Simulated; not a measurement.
Geometry optimisation, RKS PBE0/cc-pVDZ.

Input file:

```yaml
crystal:
  periodic: [false, false, false]
  atoms:
    - { symbol: Al, position_ang: [-0.8083, 0.9869, 0.5788] }
    - { symbol: O, position_ang: [0.6482, -0.0598, 0.5158] }
    - { symbol: C, position_ang: [0.8149, -0.9871, -0.5114] }
    - { symbol: S, position_ang: [2.2629, -1.9078, -0.4975] }
    - { symbol: H, position_ang: [-1.9648, 0.9013, -0.5921] }
    - { symbol: H, position_ang: [-1.0403, 2.1037, 1.7494] }
    - { symbol: H, position_ang: [0.1487, -1.1053, -1.2887] }
basis:
  gaussian: { orbitals: cc-pVDZ }
hamiltonian:
  xc: pbe0
relax:
  f_tol: 0.015
  max_steps: 40
```

Command:

```bash
$ dft run input.yaml --threads 1 --pin off --max-ram 2048MiB --backend cpu --events-out ev --progress --plain --runs-dir out
```

Question: Where does it end, and by what steps?

Answer: The forces met the threshold. After 7 steps the energy has fallen by 0.575 eV; H6 moved furthest, 0.22 Å.

```json
{"step": "0", "energy less start (eV)": "0.0000", "largest force component (eV/Å)": "5.638", "accepted": "yes"}
{"step": "1", "energy less start (eV)": "-0.2739", "largest force component (eV/Å)": "2.642", "accepted": "yes"}
{"step": "2", "energy less start (eV)": "-0.4614", "largest force component (eV/Å)": "0.897", "accepted": "yes"}
{"step": "3", "energy less start (eV)": "-0.5563", "largest force component (eV/Å)": "0.547", "accepted": "yes"}
{"step": "4", "energy less start (eV)": "-0.5724", "largest force component (eV/Å)": "0.092", "accepted": "yes"}
{"step": "5", "energy less start (eV)": "-0.5734", "largest force component (eV/Å)": "0.022", "accepted": "yes"}
{"step": "6", "energy less start (eV)": "-0.5746", "largest force component (eV/Å)": "0.022", "accepted": "yes"}
{"step": "7", "energy less start (eV)": "-0.5747", "largest force component (eV/Å)": "0.004", "accepted": "yes"}
```

```xyz
7
Properties=species:S:1:pos:R:3
Al -0.884 1.020 0.531
O 0.534 -0.038 0.419
C 0.873 -0.959 -0.469
S 2.228 -1.855 -0.404
H -1.976 0.873 -0.610
H -0.861 1.981 1.781
H 0.147 -1.090 -1.294
```

Whether the end is a true minimum wasn't checked by a vibrational analysis.

The run took 26 s on 1 thread of Arm Neoverse V2 (shared host), peak memory 0.15 GiB.
